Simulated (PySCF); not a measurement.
Ranking problems on computed properties.

Species are written as SMILES; each is one conformer at its optimised geometry, gas phase, non-relativistic unless stated. Electronic properties by PySCF.

The conformers computed, where there is a choice (atom-mapped SMILES and torsion angles):
- `[SiH3:1][CH2:2][SiH:3]1[SiH2:4][CH2:5][SiH2:6]1`: Si1–C2–Si3–Si4 162°
- `[CH2:1]=[CH:2][CH+:3][CH2:4][C:5]([F:6])([F:7])[F:8]`: C1–C2–C3–C4 179°, C2–C3–C4–C5 -132°, C3–C4–C5–F6 67°
- `[SH:1][SiH:2]([Cl:3])[Cl:4]`: H–S1–Si2–Cl3 161°
- `[SiH3:1][CH2:2][Si@H:3]1[CH2:4][SiH2:5][SiH2:6]1`: Si1–C2–Si3–C4 67°
- `[CH3:1][SiH2:2][CH2:3][SiH2:4][C:5]#[N:6]`: C1–Si2–C3–Si4 69°, Si2–C3–Si4–C5 -64°
- `[F:1][CH2:2]/[C:3](=[CH:4]\[SiH3:5])[CH2:6][SiH3:7]`: F1–C2–C3–C4 28°, C2–C3–C6–Si7 89°

Question: Rank by HOMO energy, highest first (wB97X-D/def2-SVPD at GFN2-xTB geometries).
A. `C=C[CH+]CC(F)(F)F`
B. `S[SiH](Cl)Cl`
C. `[SiH3]C[SiH]1[SiH2]C[SiH2]1`
D. `C[Si@@H]1[SiH2]C[Si@H]1[SiH3]`

Answer: D (-9.00 eV), C (-9.12 eV), B (-9.80 eV), A (-16.85 eV).

Question: Rank by smallest rotational constant, lowest first (GFN2-xTB).
A. `C=C[CH+]CC(F)(F)F`
B. `[SiH3]C[Si@H]1C[SiH2][SiH2]1`
C. `Cl[SiH](S)Cl`
D. `C[Si@@H]1[SiH2]C[Si@@H]1[SiH3]`
E. `C[Si@@H]1[SiH2]C[Si@H]1[SiH3]`
F. `[SiH2](C[SiH2]C#N)C`

Answer: B (0.643 GHz), E (0.704 GHz), D (0.768 GHz), A (0.986 GHz), F (1.072 GHz), C (1.296 GHz).

Question: Rank by static isotropic polarisability, lowest first (wB97X-D/def2-SVPD at GFN2-xTB geometries).
A. `[SiH3]C[SiH]1[SiH2]C[SiH2]1`
B. `C[Si@@H]1[SiH2]C[Si@H]1[SiH3]`
C. `FC/C(=C\[SiH3])C[SiH3]`
D. `S[SiH](Cl)Cl`
E. `C[SiH2]C[SiH2]C#N`
F. `[SiH2]1C[SiH2]C[SiH2][SiH2]1`
G. `[CH+](C=C)CC(F)(F)F`

Answer: G (64.2 au), D (71.5 au), E (90.2 au), C (104.7 au), F (131.1 au), A (135.7 au), B (140.9 au).

Question: Rank by electronic spatial extent ⟨r²⟩ about the centre of nuclear charge, lowest first (wB97X-D/def2-SVPD at GFN2-xTB geometries).
A. `[SiH2]1C[SiH2]C[SiH2][SiH2]1`
B. `S[SiH](Cl)Cl`
C. `C=C[CH+]CC(F)(F)F`
D. `C1[Si@H]([SiH3])[Si@H](C)[SiH2]1`
E. `FC/C(=C\[SiH3])C[SiH3]`
F. `[SiH2]1C[SiH2][SiH]1C[SiH3]`
G. `C[C@H]1[SiH2][Si@@H]([SiH3])[SiH2]1`

Answer: B (844 bohr²), C (1143 bohr²), A (1497 bohr²), E (1537 bohr²), D (1651 bohr²), G (1668 bohr²), F (1812 bohr²).

Q: By how much do the two ends of that ranking differ?

A: By 968 bohr², between `[SiH3]C[SiH]1[SiH2]C[SiH2]1` and `S[SiH](Cl)Cl`.

Question: Rank by lowest singlet excitation, lowest first (TDDFT wB97X-D/def2-SVPD at GFN2-xTB geometries).
A. `C1[SiH2]C[SiH2][SiH2][SiH2]1`
B. `S[SiH](Cl)Cl`
C. `C[Si@@H]1[SiH2]C[Si@H]1[SiH3]`
D. `C=C[CH+]CC(F)(F)F`
E. `C[SiH2]C[SiH2]C#N`

Answer: D (4.95 eV), C (5.38 eV), B (6.17 eV), A (6.46 eV), E (7.21 eV).

Q: Give the two extremes of that set as wavelengths.

A: `C=C[CH+]CC(F)(F)F`: 251 nm; `C[SiH2]C[SiH2]C#N`: 172 nm.

Question: Rank by HOMO–LUMO gap, highest first (wB97X-D/def2-SVPD at GFN2-xTB geometries).
A. `[SiH3]C[Si@H]1C[SiH2][SiH2]1`
B. `C[SiH2]C[SiH2]C#N`
C. `S[SiH](Cl)Cl`
D. `FC/C(=C\[SiH3])C[SiH3]`
E. `C1[SiH2]C[SiH2][SiH2][SiH2]1`

Answer: B (12.01 eV), C (11.25 eV), E (10.80 eV), D (10.14 eV), A (9.99 eV).

Q: By how much do the two ends of that ranking differ?

A: By 2.02 eV, between `C[SiH2]C[SiH2]C#N` and `[SiH3]C[Si@H]1C[SiH2][SiH2]1`.

Timing: 10 timed runs behind this (TDDFT wB97X-D/def2-SVPD; inputs of 6 to 18 atoms) took 6.7 s to 2.3 min of wall time each (median 87 s), on one thread of various Arm Neoverse and Intel Xeon processors (where recorded). Some hosts were shared with other jobs.
